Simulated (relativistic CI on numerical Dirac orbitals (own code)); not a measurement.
# Calculated levels, Ds92+

These numbers are calculated, not measured: Dirac-Coulomb-Breit CI, separate exchange-only KLI orbitals for each configuration, model QED (radiative potential, 1s self-energy scaled to tabulated hydrogen-like ionisation energies), unscaled Slater integrals (own radial code, finite nucleus).

CI space (outside the closed core [Ne]): 3s²3p⁶, 3s²3p⁵3d, 3s3p⁶3d, 3s²3p⁵4s, 3s²3p⁵4p, 3s²3p⁵4d, 3s²3p⁵4f, 3s3p⁶4s, 3p⁶3d², 3p⁵3d³, 3p⁵3d²4s, 3p⁵3d²4p, 3p⁵3d²4d, 3p⁵3d²4f, 3p⁶3d4s, 3p⁵3d4s², 3p⁵3d4s4p, 3p⁵3d4s4d, 3p⁵3d4s4f. Double excitations out of closed p, d and f shells are left out; levels of such configurations are missing from the list, as are those of other unlisted configurations, and high levels can miss mixing partners.

| No. | Configuration | Term | J | E (Ry) | % | Landé g | Lifetime (s) |
| --- | --- | --- | --- | --- | --- | --- | --- |
| 1 | 3s²3p⁶ | ¹S | 0 | 0.000 | 100 |  |  |
| 2 | 3s²3p⁵3d | ³P° | 0 | 29.584 | 100 |  |  |
| 3 | 3s²3p⁵3d | ³P° | 1 | 31.131 | 58 | 1.072 | 2.39e-11 |
| 4 | 3s²3p⁵3d | ³F° | 3 | 31.197 | 54 | 1.035 | 1.21e-01 |
| 5 | 3s²3p⁵3d | ³D° | 2 | 31.827 | 53 | 1.036 | 1.48e-04 |
| 6 | 3s²3p⁵3d | ³F° | 4 | 66.105 | 100 | 1.219 | 1.69e-09 |
| 7 | 3s²3p⁵3d | ¹D° | 2 | 66.881 | 47 | 1.180 | 1.57e-09 |
| 8 | 3s²3p⁵3d | ³D° | 3 | 68.184 | 71 | 1.207 | 1.50e-09 |
| 9 | 3s²3p⁵3d | ¹P° | 1 | 71.758 | 60 | 1.033 | 1.26e-13 |
| 10 | 3s²3p⁵3d | ³F° | 2 | 224.469 | 74 | 0.730 | 5.79e-12 |
| 11 | 3s²3p⁵3d | ³D° | 1 | 229.328 | 49 | 0.806 | 7.21e-15 |
| 12 | 3s3p⁶3d | ³D | 1 | 255.146 | 100 | 0.470 | 4.29e-15 |
| 13 | 3s3p⁶3d | ³D | 2 | 256.113 | 64 | 1.069 | 4.22e-15 |
| 14 | 3s²3p⁵3d | ³P° | 2 | 260.647 | 47 | 1.260 | 5.71e-12 |
| 15 | 3s²3p⁵3d | ³F° | 3 | 261.217 | 44 | 1.078 | 5.71e-12 |
| 16 | 3s3p⁶3d | ³D | 3 | 290.892 | 100 | 1.301 | 4.25e-15 |
| 17 | 3s3p⁶3d | ¹D | 2 | 292.796 | 64 | 1.034 | 4.27e-15 |
| 18 | 3s²3p⁵4s | ³P° | 2 | 407.443 | 100 | 1.470 | 1.18e-12 |
| 19 | 3s²3p⁵4s | ¹P° | 1 | 407.986 | 67 | 1.132 | 3.71e-15 |
| 20 | 3s²3p⁵4p | ³P | 1 | 419.141 | 50 | 1.471 | 6.42e-15 |
| 21 | 3s²3p⁵4p | ³D | 2 | 419.303 | 50 | 1.135 | 6.43e-15 |
| 22 | 3s²3p⁵4p | ¹P | 1 | 494.786 | 56 | 1.305 | 1.10e-14 |
| 23 | 3s²3p⁵4p | ³D | 3 | 494.788 | 100 | 1.308 | 1.10e-14 |
| 24 | 3s²3p⁵4p | ³P | 2 | 495.555 | 67 | 1.309 | 1.07e-14 |
| 25 | 3s²3p⁵4p | ¹S | 0 | 498.276 | 65 |  | 1.18e-14 |
| 26 | 3s²3p⁵4d | ³P° | 0 | 508.521 | 100 |  | 3.81e-14 |
| 27 | 3s²3p⁵4d | ³F° | 3 | 509.104 | 53 | 1.040 | 3.81e-14 |
| 28 | 3s²3p⁵4d | ³P° | 1 | 509.104 | 56 | 1.063 | 6.87e-15 |
| 29 | 3s²3p⁵4d | ³D° | 2 | 509.618 | 54 | 1.045 | 3.76e-14 |
| 30 | 3p⁶3d² | ³F | 2 | 512.340 | 69 | 0.759 |  |
| 31 | 3p⁶3d² | ³P | 0 | 515.614 | 63 |  |  |
| 32 | 3s²3p⁵4d | ³F° | 4 | 523.413 | 100 | 1.228 | 4.83e-13 |
| 33 | 3s²3p⁵4d | ¹D° | 2 | 523.769 | 47 | 1.191 | 4.69e-13 |
| 34 | 3s²3p⁵4d | ¹P° | 1 | 523.793 | 61 | 1.077 | 8.50e-16 |
| 35 | 3s²3p⁵4d | ³D° | 3 | 524.199 | 71 | 1.219 | 4.72e-13 |
| 36 | 3s²3p⁵4f | ³D | 1 | 533.930 | 100 | 0.496 | 7.65e-16 |
| 37 | 3s²3p⁵4f | ³G | 4 | 534.646 | 54 | 1.014 | 7.87e-16 |
| 38 | 3s²3p⁵4f | ³D | 2 | 534.949 | 51 | 0.918 | 7.77e-16 |
| 39 | 3s²3p⁵4f | ³F | 3 | 535.320 | 51 | 0.978 | 7.85e-16 |
| 40 | 3s²3p⁵4f | ³G | 5 | 540.026 | 100 | 1.180 | 8.39e-16 |
| 41 | 3s²3p⁵4f | ¹F | 3 | 540.714 | 44 | 1.125 | 8.31e-16 |
| 42 | 3s²3p⁵4f | ³F | 4 | 541.286 | 71 | 1.161 | 8.42e-16 |
| 43 | 3s²3p⁵4f | ¹D | 2 | 541.715 | 63 | 1.003 | 8.42e-16 |
| 44 | 3p⁵3d³ | ³D° | 2 | 542.419 | 28 | 1.045 |  |
| 45 | 3p⁵3d³ | ³P° | 1 | 543.412 | 25 | 1.024 |  |
| 46 | 3p⁵3d³ | ³F° | 3 | 543.550 | 26 | 1.033 |  |
| 47 | 3p⁵3d³ | ³P° | 0 | 543.669 | 53 |  |  |
| 48 | 3p⁶3d² | ³F | 3 | 547.667 | 100 | 1.053 |  |
| 49 | 3p⁶3d² | ³P | 2 | 548.996 | 50 | 1.140 |  |
| 50 | 3p⁶3d² | ¹G | 4 | 549.297 | 78 | 1.024 |  |
| 51 | 3p⁶3d² | ³P | 1 | 549.806 | 100 | 1.473 |  |
| 52 | 3p⁵3d³ | ⁵F° | 3 | 576.493 | 37 | 1.224 |  |
| 53 | 3p⁵3d³ | ⁵G° | 4 | 577.107 | 33 | 1.155 |  |
| 54 | 3p⁵3d³ | ³P° | 2 | 577.403 | 22 | 1.328 |  |
| 55 | 3p⁵3d³ | ³H° | 6 | 577.700 | 41 | 1.074 |  |
| 56 | 3p⁵3d³ | ³G° | 5 | 577.923 | 35 | 1.104 |  |
| 57 | 3p⁵3d³ | ⁵D° | 2 | 577.967 | 38 | 1.214 |  |
| 58 | 3p⁵3d³ | ⁵D° | 1 | 578.044 | 38 | 0.979 |  |
| 59 | 3p⁵3d³ | ³H° | 4 | 578.231 | 26 | 1.016 |  |
| 60 | 3p⁵3d³ | ³G° | 3 | 578.240 | 42 | 1.035 |  |
| 61 | 3p⁵3d³ | ⁵D° | 0 | 578.329 | 42 |  |  |
| 62 | 3p⁵3d³ | ³G° | 4 | 578.976 | 38 | 1.069 |  |
| 63 | 3p⁵3d³ | ³D° | 2 | 579.347 | 33 | 1.188 |  |
| 64 | 3p⁵3d³ | ³S° | 1 | 579.526 | 31 | 1.614 |  |
| 65 | 3p⁵3d³ | ³G° | 3 | 579.612 | 27 | 1.092 |  |
| 66 | 3p⁵3d³ | ¹H° | 5 | 579.817 | 33 | 1.038 |  |
| 67 | 3p⁵3d³ | ³F° | 4 | 581.795 | 49 | 1.183 |  |
| 68 | 3p⁵3d³ | ³P° | 2 | 582.353 | 25 | 1.117 |  |
| 69 | 3p⁵3d³ | ³G° | 3 | 583.168 | 51 | 0.887 |  |
| 70 | 3p⁵3d³ | ³D° | 1 | 583.205 | 48 | 0.683 |  |

Energies count from the lowest computed level; ° marks odd parity; lifetimes are radiative, by E1, M1, E2, M2, E3 decay to levels of this space only; some are left blank where a channel outside the calculation adds to the decay or the decay crosses a small, uncertain gap.

The mean weight of the leading LS term, summed over parents, in these 70 levels is 58 %, and that of the leading jj configuration (from the same eigenvectors) 100 %, so jj coupling describes them better and the LS labels are nominal.

At this charge energies of transitions that change n are usually good to better than 1 %, and those within a shell (Δn = 0) to a few per cent.

LS names give the leading component of a level, which can be under half, so a name can repeat, a term be missing and a line seem to break the LS rules.

Cost: the calculation behind this took 1.4 s on one thread of Arm Neoverse V2. The host was shared with other jobs.
